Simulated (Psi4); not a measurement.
Cl₂Zn, triplet, at a GFN2-xTB geometry (such geometries of metal compounds can be far from the true shape) (a higher spin typed on purpose: for a closed-shell molecule this is an excited state).

Input for Psi4:
```
memory 2 GB

molecule {
0 3
Zn    0.26286815    0.91445661    0.50646119
Cl    0.72550465   -0.58604969   -1.34253574
Cl   -1.18938961   -1.02769727    0.44878070
}

set {
  basis 6-31g*
  reference uks
  scf_type pk
  puream true
  d_convergence 1e-8
  dft_radial_points 99
  dft_spherical_points 590
}

energy('wb97x')
print_variables()
```

**Question.** Estimate the number of basis functions that Psi4 1.11 with WB97X/6-31G* returns for this input.

**Answer.** 70

**Question.** Estimate the dipole moment that WB97X/6-31G* returns for this input.

**Answer.** 3.22 D

**Question.** What is the computed <S^2> (WB97X/6-31G*)?

**Answer.** 2.007

**Question.** Give the nuclear repulsion energy at the level WB97X/6-31G*.

**Answer.** 280.0247 Eh

**Question.** What is the computed total energy (WB97X/6-31G*)?

**Answer.** -2699.412519 Ha

These values belong to the state on which the SCF converged, which isn't shown to be the lowest.

**Question.** Roughly what does it cost on one core?

**Answer.** around 19 core-seconds (rough).
